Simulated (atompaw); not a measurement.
**How hard is this Cf PAW (atompaw) potential?**

atompaw 4.2.0.5 input, output lines left out:

```
Cf 98
LDA-PW scalarrelativistic loggrid 2001 logderivrange -6 5 276
7 7 6 5 0 0
7 1 0
6 2 0
5 3 10
0 0 0
c
c
c
c
c
v
v
c
c
c
c
v
v
c
c
c
v
c
v
3
3.00 2.90 2.80 2.45
n
n
y
2.2
n
y
4.05
n
custom rrkj vanderbiltortho sinc
bessel
1.45
3.00
1.80
2.65
3.00
3.00
1.60
1.60
```

The pseudo-atom Hamiltonian at the reference potential is diagonalised in spherical Bessel functions j_l(qr) that vanish at 20 bohr, with q² up to the cutoff. All-electron valence levels (Ry): 6s -4.1580, 7s -0.3069, 6p -1.7895, 7p -0.0683, 6d -0.0691, 5f -0.3106.

Q: How do the lowest levels (Ry) of each channel move with the cutoff, and are there ghosts?

A:

| cutoff (Ry) | s #1 | s #2 | s #3 | p #1 | p #2 | p #3 | d #1 | d #2 | f #1 | f #2 | Σ f·Δε (mRy) |
| --- | --- | --- | --- | --- | --- | --- | --- | --- | --- | --- | --- |
| 8 | -4.1233 | -0.3069 | 0.0044 | -1.7248 | -0.0514 | 0.0641 | -0.0671 | 0.0627 | 0.1010 | 0.2124 | 4573.1 |
| 15 | -4.1566 | -0.3069 | 0.0044 | -1.7764 | -0.0663 | 0.0578 | -0.0690 | 0.0623 | 0.1009 | 0.2123 | 4197.4 |
| 25 | -4.1566 | -0.3069 | 0.0044 | -1.7892 | -0.0681 | 0.0571 | -0.0691 | 0.0623 | 0.1008 | 0.2092 | 4118.6 |
| 40 | -4.1577 | -0.3069 | 0.0044 | -1.7893 | -0.0682 | 0.0571 | -0.0691 | 0.0623 | -0.2617 | 0.1011 | 490.7 |
| 55 | -4.1578 | -0.3069 | 0.0044 | -1.7894 | -0.0682 | 0.0571 | -0.0691 | 0.0623 | -0.3090 | 0.1011 | 17.0 |
| 80 | -4.1580 | -0.3069 | 0.0044 | -1.7894 | -0.0682 | 0.0571 | -0.0691 | 0.0623 | -0.3103 | 0.1011 | 3.6 |
| 110 | -4.1580 | -0.3069 | 0.0044 | -1.7895 | -0.0682 | 0.0571 | -0.0691 | 0.0623 | -0.3105 | 0.1011 | 1.1 |
| 160 | -4.1581 | -0.3069 | 0.0044 | -1.7895 | -0.0682 | 0.0571 | -0.0691 | 0.0623 | -0.3106 | 0.1011 | 0.3 |
| 400 | -4.1581 | -0.3069 | 0.0044 | -1.7895 | -0.0682 | 0.0571 | -0.0691 | 0.0623 | -0.3106 | 0.1011 | 0.0 |

Result: no extra level below or beside the all-electron valence levels (s, p, d, f tested); 10 mRy is reached at 80 Ry and 1 mRy at 120 Ry.

Timing: the atompaw run behind this took 18 s of wall time on one thread (processor not recorded).
